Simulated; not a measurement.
Coupled-cluster diagnostics for Ti(C5H4Me)H3 (C6H10Ti).

Geometry of the singlet (PBE-D4/def2-SVP):

```xyz
17

Ti    0.452    0.986    1.089
C    -0.565   -0.532   -0.376
C    -1.965   -0.991   -0.104
C    -0.186    0.623   -1.131
C     1.235    0.734   -1.092
C     1.741   -0.351   -0.320
C     0.634   -1.135    0.119
H    -2.029   -1.544    0.853
H    -2.316   -1.672   -0.909
H    -2.668   -0.136   -0.063
H    -0.878    1.306   -1.638
H     1.835    1.540   -1.532
H     2.796   -0.519   -0.069
H     0.682   -2.035    0.742
H     0.136   -0.135    2.359
H    -0.861    2.061    0.794
H     1.958    1.800    1.278
```

Correlated methods freeze 11 core orbitals; core or outer-core shells of Ti are correlated, in sets that lack core-valence functions.

Problem. Estimate the CCSD(T) correlation energy, the shares of MP2 and (T), T1 and the reference's ⟨S²⟩ for: charge 0, singlet, own geometry in def2-SVP; and the rough time on 4 threads of Arm Neoverse N1 on a shared host.

Solution. 
| state | basis | correlation (eV) | MP2 share (%) | (T) share (%) | T1 | ⟨S²⟩ (pure) | wall time |
| --- | --- | --- | --- | --- | --- | --- | --- |
| charge 0, singlet, own geometry | def2-SVP | -34.337 | 91.5 | 4.8 | 0.017 | 0.00 (0.00) | 2.1 min |
Customary marks for T1 are 0.02 (closed shells), 0.045 (open shells) and about 0.05 (3d metals). T1 stays under 0.02 throughout.
